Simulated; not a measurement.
## One elementary step

Start structure (CH$_{8}$GeO, singlet), relaxed at PBE0-D4/def2-TZVP:

```xyz
11
angstrom
Ge -0.5401 1.4259 -1.2890
H 0.7157 1.6425 -0.4314
H -0.2337 0.4675 -2.4444
H -0.9619 2.7881 -1.8713
H -1.6819 0.8848 -0.4221
H 1.3225 -1.3342 -0.2420
O 0.3931 -1.3407 -0.0027
C 0.2863 -1.1677 1.3932
H 0.7815 -1.9729 1.9486
H 0.6948 -0.2052 1.7246
H -0.7763 -1.1884 1.6365
```

The step: CH₄O ([CH3][OH]) + GeH₄ → CH₆GeO ([CH3][O][GeH3]) + H₂; bonds formed: Ge1–O7, H2–H6; bonds broken: Ge1–H2, H6–O7. Computed with an electronic-structure code (basis: def2-TZVPP and def2-QZVPP); correlated methods freeze the cores. Filled d shells of the heavier atoms are correlated. The def2 sets are not built for correlating such inner shells, so the correlated values are less sure here. Extrapolation: Hartree–Fock as exp(−7.88 √X), correlation as X^−2.97. Energies below are by CCSD(T) at an estimated basis limit (MP2 extrapolated from triple and quadruple zeta, plus CCSD(T) − MP2 in triple zeta).

**Question.** What are the electronic barrier and the energy of the step, from the start structure to the end structure? (An estimate is asked for; the value comes from the calculation.)

**Answer.** Computed: Barrier 202.3 kJ/mol; step energy 3.9 kJ/mol (uphill); reverse barrier, their difference, 198.4 kJ/mol. Barrier and step energy count from the start structure, the reverse barrier from the end structure.

The saddle point: One imaginary mode of 1293i cm⁻¹.
```tsv
pair	start (Å)	saddle (Å)	end (Å)
Ge1–O7	3.19	2.00	1.78
H2–H6	3.04	1.09	0.75
Ge1–H2	1.54	1.92	4.71
H6–O7	0.96	1.15	2.47
```

Zero-point energy (harmonic, PBE0-D4): ZPE is 216.5 kJ/mol at the start and 206.1 kJ/mol at the saddle, so the barrier goes from 202.3 to 191.8 kJ/mol.

The T1 diagnostic stays at or below 0.014.

Labels in which every atom is bracketed show which atoms are joined, not bond orders.

For scale, one of the runs: CCSD(T)/def2-TZVPP, 222 basis functions, launched by `dft run in.yaml --threads 4 --pin off --events-out ev --progress --plain --max-ram 9574MiB`. The run took 72 s on 4 CPU threads of an Arm Neoverse V2 (shared host), with 3.6 GiB of host memory at its peak.
